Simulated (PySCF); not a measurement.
Dy(III) with different ligands

Computed with PySCF 2.14.0, PBE, def2-SVP on the ligands, density fitting, scalar-relativistic core potentials, no spin-orbit coupling, vacuum. The metal has lcecp-1-SVP with ECP55. Each complex is relaxed within the symmetry of a template of the same shape. Distances are means of the shortest metal–ligand contacts, charges and spins Mulliken's; removal energies are rigid, with the ligand's formal charge and no counterpoise, so too large; for an anion taken off a cation in vacuum most of it is the attraction of opposite charges, and multiply charged cations can part far more cheaply with an electron moved from ligand to metal. lcecp potentials hold a fixed number of 4f electrons in the core, out of states, spins and gaps. Ligands: NC cyanide bound by N.

```json
{"complex": "Dy(CH3)3", "point group": "C3", "M–first ligand (Å)": "2.363", "charge on M (e)": "0.85", "dipole (D)": "4.20", "removal of one first-named ligand (eV)": "9.47", "strongest infrared band, degenerate modes summed (cm⁻¹)": "399", "unstable modes (below −25 cm⁻¹)": "0"}
{"complex": "Dy(OH)3", "point group": "C3v", "M–first ligand (Å)": "2.055", "charge on M (e)": "0.85", "dipole (D)": "0.28", "removal of one first-named ligand (eV)": "11.37", "strongest infrared band, degenerate modes summed (cm⁻¹)": "348", "unstable modes (below −25 cm⁻¹)": "0"}
```

Problem. What does the calculation give for Dy(NC)3?

Solution. point group: D3h, M–first ligand (Å): 2.204, charge on M (e): 1.19, dipole (D): 0.00, removal of one first-named ligand (eV): 9.02, unstable modes (below −25 cm⁻¹): 1 (soft).
```xyz
7

Dy    0.0000    0.0000    0.0000
N     2.2038    0.0000    0.0000
C     3.4037    0.0001    0.0000
N    -1.1019    1.9085    0.0000
C    -1.7019    2.9476    0.0000
N    -1.1019   -1.9086    0.0000
C    -1.7018   -2.9477    0.0000
```

Members with unstable modes aren't minima as they stand: saddle points kept by symmetry or, where the modes are soft, flat surfaces and noise. Moved off a saddle point of the template and relaxed again: Dy(CH3)3. One start shape was tried for each, so a minimum needn't be the lowest isomer.

Time and hardware: 12 timed runs behind this (inputs of 7 to 13 atoms) took 1.3 s to 2.9 min of wall time each (median 22 s), on 2 threads of Arm Neoverse V1 or Arm Neoverse V2. The hosts were shared with other jobs.
